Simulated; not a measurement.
Results of a calculation; reference values are marked as such.
At I, configuration [Hg] 6p5.

Code: a radial shooting solver on a logarithmic mesh with Libxc functionals. Model: Dirac Kohn-Sham, PBE, spin-unpolarised, spherical densities, finite nucleus; open shells fill j = l - 1/2 first; Fermi nuclear charge, rms radius 5.5391 fm.

Energy parts (eV):
| part | energy |
|---|---|
| total | -623673.21 |
| kinetic | 735272.40 |
| electron-nucleus | -1585998.29 |
| Hartree | 238361.53 |
| exchange-correlation | -11308.84 |

Orbitals (lengths in bohr, moments of r in powers of bohr):
orbital  occ.  eigenvalue (eV)       <r^4>  small-component weight
1s1/2       2        -95670.81   2.957e-07                1.06e-01
2s1/2       2        -17328.71  0.00004170                2.46e-02
2p1/2       2        -16673.39  0.00002434                2.48e-02
2p3/2       4        -14073.70  0.00004102                2.15e-02
3s1/2       2        -4227.053    0.001496                8.34e-03
3p1/2       2        -3928.144    0.001286                8.30e-03
3p3/2       4        -3342.110    0.001886                7.36e-03
3d3/2       4        -2852.215    0.001222                7.25e-03
3d5/2       6        -2728.966    0.001368                7.00e-03
4s1/2       2        -995.0676     0.03197                2.92e-03
4p1/2       2        -863.5128     0.03331                2.82e-03
4p3/2       4        -717.1712     0.04774                2.46e-03
4d3/2       4        -503.1407     0.05336                2.26e-03
4d5/2       6        -475.8470     0.05925                2.17e-03
4f5/2       6        -196.9739     0.07888                1.81e-03
4f7/2       8        -190.4802     0.08333                1.78e-03
5s1/2       2        -185.2621      0.6939                8.35e-04
5p1/2       2        -138.2225      0.8979                7.46e-04
5p3/2       4        -108.4312       1.334                6.29e-04
5d3/2       4         -41.4481       3.162                4.41e-04
5d5/2       6         -37.5383       3.644                4.15e-04
6s1/2       2         -19.0321       28.70                1.49e-04
6p1/2       2          -8.7084       70.09                9.86e-05
6p3/2       3          -5.7730       133.6                7.17e-05

The highest occupied level is 6p3/2 at -5.773 eV. The density falls to 0.001 e/bohr^3 at r = 4.65 bohr. For comparison, the ionisation energy in NIST's Atomic Spectra Database is 9.318 eV (measured). In exact Kohn-Sham theory the highest level is minus the ionisation energy, but local and semilocal functionals leave it too shallow, through self-interaction and a potential that decays too fast; potentials with the right tail come closer. The electron density at the nucleus is 3.503e+06 e/bohr^3.

Beside tabulated values, note that spin-unpolarised runs miss the spin-polarisation part of the exchange energy of open shells.

Cost: the run behind this took 0.18 s (wall time) on one thread (processor not recorded).
